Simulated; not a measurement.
Numerical settings for neutral radon, [Rn]. Method: Dirac Kohn-Sham, BLYP, spin-unpolarised, spherical densities, point nucleus; computed with a radial shooting solver on a logarithmic mesh with Libxc functionals. The defaults (mesh step 0.008 in ln r, mesh end at 40 bohr or more with all orbitals vanishing there, Anderson mixing 0.5 over 9 steps, residual threshold near 1e-9 with the energy settled to 1e-9 hartree or 1e-11 of itself, here a cap of 82 iterations) give E = -23622.511 hartree and 6p3/2 at -6.621 eV in 14 iterations. Run on one thread of a shared host, so times are rough (Intel(R) Xeon(R) 6975P-C): 0.15 s of CPU time, 0.15 s wall, 14 iterations on 2728 mesh points. Changes against that run (0 stands for a change within the tolerance of the run):

| setting | iterations | converged | E (mhartree) | e(6p3/2) (meV) | CPU (s) |
|---|---|---|---|---|---|
| mesh step in ln r 0.012 | 14 | yes | 0 | 0 | 0.1 |
| mesh step in ln r 0.08 | 2 | no | diverged | - | 0.04 |
| mesh step in ln r 0.12 | 4 | no | diverged | - | 0.01 |
| mesh end (bohr) 12 | 14 | yes | +0.00709 | +0.736 | 0.14 |
| mesh end (bohr) 20 | 14 | yes | 0 | 0 | 0.14 |
| residual threshold 0.001 | 9 | yes | 0 | +1.2 | 0.11 |
| residual threshold 1e-16 | 82 | no | 0 | 0 | 0.4 |
| mixing 0.05 | 20 | yes | 0 | 0 | 0.2 |
| linear mixing, mixing 1 | 82 | no | +1.9e+06 | +6.63e+03 | 3.8 |
| linear mixing, mixing 0.2 | 82 | no | 0 | 0 | 0.59 |
| mixing history 2 | 20 | yes | 0 | 0 | 0.18 |
| iteration cap 8 | 8 | no | 0 | +1.2 | 0.09 |

No run marked as converged misses the energy by more than 1 mhartree. A mesh that ends early acts as a hard wall.
